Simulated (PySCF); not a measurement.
Core levels of `[H][Sn]([H])([CH3])[O]CC`, C3H10OSn

Bonds: Sn1-C4 2.135 Å, Sn1-O8 1.996 Å, O8-C9 1.398 Å, C9-C10 1.514 Å. Sn1 carries H2, H3; C4 carries H5, H6, H7; C9 carries H11, H12; C10 carries H13, H14, H15.

[PySCF 2.14.0: core levels; PBE0/pcSseg-1 (x2c-TZVPall-2c with s functions decontracted on Sn), gas phase, Gaussian nuclear model, structure from PBE0-D3(BJ)/def2-SVP]

Spinor energies are not binding energies: they lack relaxation and carry the functional's self-interaction error, while the splittings of deep shells compare well with spectra.

List the spinor energies −ε of Sn1 between 25 eV and 9 keV with their spin–orbit splittings (two-component X2C with spin–orbit coupling (screened-nuclear two-electron part)).

## Answers


```csv
shell,−ε (eV),splitting (eV)
2s,4409.4,
2p1/2,4115.5,230.17
2p3/2,3885.3,
3s,861.0,
3p1/2,741.5,42.49
3p3/2,699.0,
3d3/2,488.2,8.61
3d5/2,479.6,
4s,140.47,
4p1/2,100.22,7.66
4p3/2,92.56,
4d3/2,29.20,1.06
4d5/2,28.14,
```

Run time: the PySCF run behind this (15 atoms in its input) took 2.8 min (wall time) on one thread of Arm Neoverse V1, with a peak memory of 1.4 GiB. The host was shared with other jobs.
